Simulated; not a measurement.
Values are calculated unless marked as measured or tabulated.
Ionisation ladder of gold, from Au44+ to Au65+. Each ion is in the ground configuration listed by NIST, and IE = E(next ion) - E(this ion). Code: a radial shooting solver on a logarithmic mesh with Libxc functionals. Model: scalar-relativistic Kohn-Sham, PBE, spin-polarised, spherical densities, finite nucleus; open shells are filled with parallel spins first (spin-orbit coupling, left out, can overturn this in heavy ions); Fermi nuclear charge, rms radius 5.4371 fm.

species      configuration  E (hartree)  IE, Delta-SCF (eV)  -e(HOMO) (eV)     HOMO  <r> HOMO (bohr)  IE, NIST (eV)       kind  error (eV)
Au44+    [Ar] 3d10 4s2 4p5  -17710.4589              2360.7         2333.0  4p down            0.376           2320     theory       +40.7
Au45+    [Ar] 3d10 4s2 4p4  -17623.7048              2418.5         2391.1  4p down            0.374           2383     theory       +35.5
Au46+    [Ar] 3d10 4s2 4p3  -17534.8284              2493.4         2464.8    4p up            0.372           2443     theory       +50.4
Au47+    [Ar] 3d10 4s2 4p2  -17443.1967              2553.1         2524.8    4p up            0.370           2640     theory       -86.9
Au48+    [Ar] 3d10 4s2 4p1  -17349.3702              2612.2         2584.2    4p up            0.368           2708     theory       -95.8
Au49+        [Ar] 3d10 4s2  -17253.3736              2885.5         2856.5       4s            0.357           2870     theory       +15.5
Au50+        [Ar] 3d10 4s1  -17147.3329              2953.1         2923.9    4s up            0.355           2941  semi-emp.       +12.1
Au51+            [Ar] 3d10  -17038.8077              4919.1         4853.1       3d            0.162           4888       exp.       +31.1
Au52+             [Ar] 3d9  -16858.0328              5057.3         4990.8  3d down            0.161           5013     theory       +44.3
Au53+             [Ar] 3d8  -16672.1793              5196.5         5129.5  3d down            0.160           5156     theory       +40.5
Au54+             [Ar] 3d7  -16481.2118              5336.4         5269.1  3d down            0.159           5307     theory       +29.4
Au55+             [Ar] 3d6  -16285.1012              5477.0         5409.4  3d down            0.158           5452     theory       +25.0
Au56+             [Ar] 3d5  -16083.8261              5659.0         5589.0    3d up            0.156           5594     theory       +65.0
Au57+             [Ar] 3d4  -15875.8603              5805.3         5734.7    3d up            0.155           5846     theory       -40.7
Au58+             [Ar] 3d3  -15662.5200              5952.4         5881.5    3d up            0.154           5994     theory       -41.6
Au59+             [Ar] 3d2  -15443.7717              6100.4         6029.1    3d up            0.153           6156     theory       -55.6
Au60+             [Ar] 3d1  -15219.5879              6248.8         6177.3    3d up            0.152           6305     theory       -56.2
Au61+                 [Ar]  -14989.9499              6867.4         6806.0       3p            0.171           6724     theory      +143.4
Au62+         [Ne] 3s2 3p5  -14737.5766              6997.8         6936.8  3p down            0.170           6854     theory      +143.8
Au63+         [Ne] 3s2 3p4  -14480.4112              7126.1         7066.2  3p down            0.169           6997     theory      +129.1
Au64+         [Ne] 3s2 3p3  -14218.5316              7295.9         7232.5    3p up            0.168           7130     theory      +165.9
Au65+         [Ne] 3s2 3p2  -13950.4125              7429.1         7366.1    3p up            0.168           7760     theory      -330.9

Reference values: NIST Atomic Spectra Database (exp. = measured, semi-emp. = semi-empirical, theory = theoretical value adopted there). The ionisation energy per charge of the ion left behind rises most, in proportion, at Au51+ ([Ar] 3d10), from 57.904 to 94.599 eV. Open shells are spherical and high-spin; term and fine-structure splittings are not resolved. Spin-orbit splitting is averaged out at the scalar-relativistic level.

Timing: 23 timed runs behind this took 0.09 to 0.17 s of wall time each (median 0.12 s), on one thread (processor not recorded).
